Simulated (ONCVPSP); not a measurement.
# Pseudopotential generation for U: ONCV, LDA (Perdew-Wang 92), scalar-relativistic.

ONCVPSP 4.0.1 input, shortened (lines: element, Z, core and valence counts, functional; n l f; lmax; l rc ep ncon nbas qcut; lloc lpopt rc5 dvloc0; l nproj debl; icmod fcfact rcfact), LDA (Perdew-Wang 92), scalar-relativistic:

```
  U 92.00   13    5  -001012      upf
    1    0    2.00
    2    0    2.00
    2    1    6.00
    3    0    2.00
    3    1    6.00
    3    2   10.00
    4    0    2.00
    4    1    6.00
    4    2   10.00
    4    3   14.00
    5    0    2.00
    5    1    6.00
    5    2   10.00
    5    3    3.00
    6    0    2.00
    6    1    6.00
    6    2    1.00
    7    0    2.00
    3
    0    1.95    0.00    4    9    5.30
    1    2.55    0.00    4    8    6.00
    2    3.50    0.00    4    8    5.40
    3    1.50    0.00    4    9   13.20
    4    5    1.50    0.00
    0    2    3.70
    1    2    1.00
    2    2    3.10
    3    3    3.70
    3    3.50    1.00
```

All-electron outer shells of the reference configuration (LDA (PZ), scalar-relativistic, ld1.x):

```
shell  level (eV)  outermost node (bohr)  outermost maximum (bohr)
   5d      -99.00                   0.43                      0.80
   6s      -48.09                   0.78                      1.35
   6p      -23.37                   0.89                      1.61
   7s       -4.40                   1.75                      3.46
   5f       -3.48                   0.44                      1.07
   6d       -2.47                   1.07                      2.41
```

Does the generator finish with these settings?

Yes, a potential is produced and its reference levels are reproduced.

Estimate the cutoffs (Ha) at which the residual kinetic energy of the hardest occupied pseudo-wave falls to 1 and 0.1 mHa per electron.

54 Ha and 63 Ha.

Does the potential have ghost states?

Ghosts flagged at negative energy: s at -30.8 eV; GHOST(+) flagged for p at 75.9 eV, d at 131.9 eV. A true bound ghost makes a file unfit for plane-wave use.

Which valence shell sets the plane-wave cutoff?

5f: 54 Ha for 1 mHa per electron, against 12 Ha for 6s.

Its largest configuration-test error is -9.2 meV (5f3 6s2 6p6 6d1 7s0). 1 of 4 tests not solved or not reliable.

Run time: the ONCVPSP run behind this took 8.8 s on one thread (processor not recorded).
